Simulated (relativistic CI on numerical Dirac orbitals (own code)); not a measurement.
**One change at a time: At38+**

Base calculation: Dirac-Coulomb-Breit CI, KLI orbitals optimised for each configuration, model QED (radiative potential, 1s self-energy scaled to tabulated hydrogen-like ionisation energies), unscaled Slater integrals.

Configuration list (outside the closed core [Ar] 3d10): 4s2.4p6.4d10.4f, 4s2.4p6.4d9.4f2, 4s2.4p6.4d10.5s, 4s2.4p5.4d10.4f2, 4s2.4p6.4d10.5p, 4s.4p6.4d10.4f2, 4s2.4p4.4d10.4f3, 4s2.4p6.4d10.5d, 4s2.4p6.4d9.4f.5s, 4s2.4p6.4d8.4f2.5s, 4s2.4p6.4d10.5f, 4s2.4p6.4d9.5s2, 4s2.4p6.4d9.4f.5p, 4p6.4d10.4f3, 4s2.4p6.4d9.5s.5p, 4s2.4p6.4d10.5g. Levels of other configurations are missing.

Variants: (1) QED terms removed; (2) Breit term removed. Shifts of the energy above 4s2.4p6.4d10.4f 2F°_5/2, in cm⁻¹, for the lowest level and the first level of each name with at least 55 % of one term (blank where a level changes its place among those of its configuration and J or its character, or is not in the variant):

```tsv
Level	Base	Δ(1)	Δ(2)
4s2.4p6.4d10.4f 2F°_5/2	0	0	0
4s2.4p6.4d10.4f 2F°_7/2	75442	-266	+3105
4s2.4p6.4d9.4f2 4F_3/2	1998150	+503	+4652
4s2.4p6.4d9.4f2 4K_15/2	2099840	+274	+10354
4s2.4p6.4d9.4f2 4K_17/2	2130409	+204	+12581
4s2.4p6.4d9.4f2 2D_3/2	2147888	+286	+7070
4s2.4p6.4d9.4f2 2L_17/2	2186552	+86	+13234
4s2.4p6.4d9.4f2 2F_7/2	2187596	+127	+9193
4s2.4p6.4d9.4f2 4I_15/2	2191046	+131	+11937
4s2.4p6.4d9.4f2 2K_15/2	2255334	+140	+11594
```

At this charge energies of transitions that change n are usually good to better than 1 %, and those within a shell (Δn = 0) to a few per cent.

Ionisation energy from the two ground configurations alone: base 1628.3 eV. The NIST ASD value (theoretical) is 1650 eV.

LS names give the leading component of a level, which can be under half, so a name can repeat, a term be missing and a line seem to break the LS rules.

Cost: 3 timed runs behind this took 2.2 to 2.6 s of wall time each, on one thread (processor not recorded).
